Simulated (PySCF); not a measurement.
Spectrum to structure. Method: PySCF, TDDFT CAM-B3LYP/def2-SVPD, vertical, gas phase, core orbitals frozen in the response. Geometries: GFN2-xTB, one conformer each.

```json
{"state": "S1", "E (eV)": "4.99", "f": "0.0011"}
{"state": "S2", "E (eV)": "5.41", "f": "0.133"}
{"state": "S3", "E (eV)": "5.85", "f": "0.0026"}
{"state": "S4", "E (eV)": "5.93", "f": "0.012"}
{"state": "S5", "E (eV)": "6.60", "f": "0.038"}
{"state": "S6", "E (eV)": "6.70", "f": "0.037"}
{"state": "S7", "E (eV)": "6.86", "f": "0.015"}
{"state": "S8", "E (eV)": "6.94", "f": "0.013"}
```

Triplets computed (Tamm–Dancoff): 3.62, 4.87, 5.05 eV.

Question: Which structure fits? All have the formula C6H9NO.
A. `CC#C[C@H](C)NC=O`
B. `C1=CCC(C(=O)N)C1`
C. `CNc1ccoc1C`

Answer: C. Its S1, at 4.99 eV, is the lowest among the candidates; the nearest of the others has S1 at 5.63 eV. S1 is HOMO→LUMO (88%). Löwdin shares by element: HOMO carbon 52% or more, nitrogen 23% (atoms not listed hold the other 26%); LUMO carbon 32% or more, hydrogen 20% or more (atoms not listed hold the other 48%). At the same level the other candidates give, for their lowest levels:
- `CC#C[C@H](C)NC=O`: 5.82 eV (f 0.001); 6.58 eV (f 0.002); 6.81 eV (f 0.011); 6.87 eV (f 0.030); 6.97 eV (f 0.008); T1 5.31 eV; HOMO -8.69, LUMO 1.01 eV
- `NC(=O)C1CC=CC1`: 5.63 eV (f 0.000); 6.88 eV (f 0.141); 6.89 eV (f 0.029); 7.21 eV (f 0.013); 7.34 eV (f 0.013); T1 4.38 eV; HOMO -8.56, LUMO 1.07 eV

Conformer computed: `[CH3:1][NH:2][c:3]1[cH:4][cH:5][o:6][c:7]1[CH3:8]`: C1–N2–C3–C4 28°.

Timing: 3 timed runs behind this (TDDFT CAM-B3LYP/def2-SVPD; inputs of 17 atoms) took 56 to 60 s of wall time each, on one thread of Arm Neoverse V1 or Arm Neoverse V2 (where recorded). Some hosts were shared with other jobs, which can slow a run.
